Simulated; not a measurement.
Reactions of `C[SiH2][SbH][SH]`.

Program: an electronic-structure code. Geometries: PBE0-D4/def2-TZVP. ΔE: electronic, gas phase. CCSD(T)/CBS adds triple-zeta CCSD(T) − MP2 to the extrapolated MP2 energy (def2 sets, frozen cores). This one scheme is used for every species, atoms too. DFT in def2-TZVPP. B3LYP here is the variant with VWN-RPA as its local correlation; programs differ in this. No spin–orbit coupling; open shells (•) take unrestricted orbitals. Spin–orbit coupling would lower the free atoms: a little for C, S, Si. def2 core potentials past Kr. Bonds to Sb are less sure, by a few kJ/mol each and by 10 to 20 or more in all where they break to atoms, as the def2 sets lack core-valence functions. One conformer a species, not always the lowest.

```csv
reaction,CCSD(T)/CBS(def2) (kcal/mol)
`C[SiH2][SbH][SH]` → `[SiH3][CH](S)[SbH2]`,37.7
`C[SiH2][SbH][SH]` → C• + 7 H• + S• + Sb• + Si•,802.7
`C[SiH2][SbH][SH]` + `[F][Al]([F])[F]` → `[F][SbH][SH]` + `C[SiH2][Al]([F])[F]`,37.7
`C[SiH2][SbH][SH]` → `[SH][SbH2]` + `C[SiH]`,?
`C[SiH2][SbH][SH]` → `[CH3][Sb]([SiH3])[SH]`,3.3
`C[SiH2][SbH][SH]` + CH₄ → `[CH3][SbH][SH]` + `C[SiH3]`,14.2
`C[SiH2][SbH][SH]` → `SC[SiH2][SbH2]`,24.4
`C[SiH2][SbH][SH]` + `N=C[SiH3]` → `C[SiH2][SiH2]C=N` + `[SH][SbH2]`,?
```

**Question.** Fill in the missing values. (Estimate.)

**Answer.** The calculation gave: `C[SiH2][SbH][SH]` → `[SH][SbH2]` + `C[SiH]`: +65.2 kcal/mol; `C[SiH2][SbH][SH]` + `N=C[SiH3]` → `C[SiH2][SiH2]C=N` + `[SH][SbH2]`: +7.5 kcal/mol.

Largest T1 diagnostic: 0.014, for `[F][SbH][SH]`.

Wall times of runs on species here (4 to 14 atoms): PBE0-D4/def2-TZVPP single point (14 runs), 0.25 to 4.8 s each; PBE0-D4/def2-TZVP relaxation (14 runs), 0.85 to 47 s each; CCSD(T)/def2-TZVPP single point (14 runs), 0.55 s to 15 min each; PBE0-D4/def2-TZVP vibrational analysis (9 runs), 1.7 s to 3.7 min each. They ran on 2 to 4 threads of various AMD EPYC, Arm Neoverse and Intel Xeon processors (where recorded). Some hosts were shared, and the program was a development build.
